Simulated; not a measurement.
Reactions of C2H7AlSe (`[CH3][AlH][Se]C`).

Isolated molecules relaxed with PBE0-D4/def2-TZVP; ΔE leaves out vibrations. CCSD(T)/CBS is the MP2 limit (def2-TZVPP, def2-QZVPP) plus CCSD(T) − MP2 in def2-TZVPP, frozen cores. This one scheme is used for every species. DFT in def2-TZVPP. Triplets are unrestricted, without spin–orbit coupling. def2 core potentials past Kr. For Ge, I, Se, Zr outer-core shells are correlated without core-valence functions, which leaves a few kJ/mol of doubt a bond. Scalar relativity is left out up to krypton. Each species was taken in one conformer, which may not be the lowest. Close contacts that the SMILES don't draw, and that count in the energies: Al···F 1.96 Å in `FC[S][AlH][F]`.

```
                                                                                       reaction  CCSD/CBS(def2) (eV)  HF/CBS(def2) (eV)  r2SCAN-D4 (eV)  CCSD(T)/CBS(def2) (eV)
                                          `[CH3][AlH][Se]C` → `C[Se][AlH2]` + `[CH2]` (triplet)                 4.85               3.38            4.77                    4.97
                                                   `[CH3][AlH][Se]C` + H₂ → `C[Se][AlH2]` + CH₄                -0.28              -0.50           -0.23                   -0.24
                          `[CH3][AlH][Se]C` + `[SiH3][SeH]` → `C[Se][Se][SiH3]` + `[CH3][AlH2]`                 1.15               1.17            1.14                    1.13
`[CH3][AlH][Se]C` + `C[N](C)[Zr]([F])([F])[I]` → `C[Se][Zr]([F])([F])[N](C)C` + `[CH3][AlH][I]`                 0.26               0.32            0.27                    0.25
                                               `[CH3][AlH][Se]C` + H₂O → `C[Se][AlH][OH]` + CH₄                -1.46              -1.60           -1.50                   -1.45
                      `[CH3][AlH][Se]C` + `FC[S][AlH][F]` → `[CH3][AlH][S]CF` + `C[Se][AlH][F]`                 0.18               0.13            0.18                    0.20
`[CH3][AlH][Se]C` + `[CH3][Ge]([OH])([F])[Cl]` → `C[Se][Ge]([CH3])([F])[Cl]` + `[CH3][AlH][OH]`                -0.35              -0.24           -0.36                   -0.36
                                      `[CH3][AlH][Se]C` + `C=C` → `C=[CH][AlH][CH3]` + `C[SeH]`                 1.23               1.19            1.23                    1.23
                                 `[CH3][AlH][Se]C` + `FB(F)S` → `C[Se]B(F)F` + `[CH3][AlH][SH]`                 0.02               0.04            0.02                    0.02
                                                `[CH3][AlH][Se]C` + H–F → `C[Se][AlH][F]` + CH₄                -1.98              -2.17           -2.01                   -1.95
```

Largest T1 diagnostic: 0.015, for `C[Se][Zr]([F])([F])[N](C)C`.

Wall-clock times of runs on species here (2 to 17 atoms): PBE0-D4/def2-TZVPP single point (26 runs), 0.05 to 12 s each on 2 to 4 threads, plus one NVIDIA H100 GPU for 3 of the runs; CCSD(T)/def2-QZVPP single point (10 runs), 0.15 s to 6.2 min each on 2 threads, plus one NVIDIA H100 GPU for 4 of the runs; PBE0-D4/def2-TZVP relaxation (26 runs), 0.15 s to 2.3 min each on 2 to 4 threads, plus one NVIDIA H100 GPU for 4 of the runs; PBE0-D4/def2-TZVP vibrational analysis (22 runs), 0.15 s to 3.8 min each on 2 to 4 threads, plus one NVIDIA H100 GPU for 2 of the runs. They ran on various AMD EPYC and Arm Neoverse processors (where recorded). Some hosts and some GPUs were shared, and the program was a development build.
